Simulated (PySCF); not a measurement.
# Ra: ionisation energy

Ra [Rn] 7s2 → Ra⁺ [Rn] 7s1 [7s1/2^1, M_J = 1/2], as a difference of total energies. Computed with PySCF 2.14 in dyall-v2z, with the two-component X2C-1e Hamiltonian. Correlated levels: [Xe] 4f14 5d10 frozen; the 234 highest virtual spinors dropped. "Screened" scales the spin-orbit matrix elements by Boettger's factors to mimic the two-electron term; Breit and QED terms are absent.

| method | ionisation energy (eV) | error (eV) |
| --- | --- | --- |
| GHF (spin-free) | 4.338 | -0.940 |
| GMP2 (spin-free) | 5.042 | -0.236 |
| GHF (screened spin-orbit) | 4.344 | -0.934 |
| GMP2 (screened spin-orbit) | 5.047 | -0.231 |

Reference: 5.278 eV (measured; NIST Atomic Spectra Database, ionization energies).

MP2 underrates the near-degeneracy of ns² with np² in the lower species.
